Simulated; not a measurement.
Correlation energies from several functionals, in hartree. Species: La3+ [Xe]; Bh [Rn] 5f14 6d5 7s2; Am+ [Rn] 5f7 7s1; K4+ [Ne] 3s2 3p3; Pb2+ [Hg]. Method: non-relativistic Kohn-Sham, exchange-only B88, spin-polarised, spherical densities, point nucleus; computed with a radial shooting solver on a logarithmic mesh with Libxc functionals. Every spin shell is full or empty, so the densities are truly spherical. Functionals are evaluated on that one density, not self-consistently.

functional,La3+,Bh,Am+,K4+,Pb2+
PW92,-5.3504,-11.538,-9.9773,-1.2615,-8.4594
VWN5,-5.3732,-11.583,-10.017,-1.2680,-8.4937
PZ,-5.3513,-11.548,-9.9808,-1.2546,-8.4669
Wigner,-2.9081,-5.7059,-4.9837,-0.71594,-4.3459
Chachiyo,-5.2838,-11.419,-9.8667,-1.2369,-8.3686
PBEsol,-3.3890,-7.7577,-6.6364,-0.67447,-5.5695
LYP,-2.8128,-5.9032,-5.1300,-0.63285,-4.3959
P86,-3.4042,-7.8050,-6.6689,-0.65884,-5.5917
PW91,-3.2431,-7.4555,-6.3707,-0.63765,-5.3414
AM05,-4.9953,-10.942,-9.4368,-1.1448,-7.9761
OP (B88),-2.7415,-5.8144,-5.0425,-0.60531,-4.3129
revTPSS,-3.0348,-7.0173,-5.9882,-0.59206,-5.0170
SCAN,-2.9905,-7.0471,-6.0111,-0.57397,-5.0093
r2SCAN,-3.0102,-7.0491,-6.0227,-0.57975,-5.0253

Run times: 5 timed runs behind this took 0.17 to 0.52 s of wall time each (median 0.42 s), on one thread (processor not recorded).
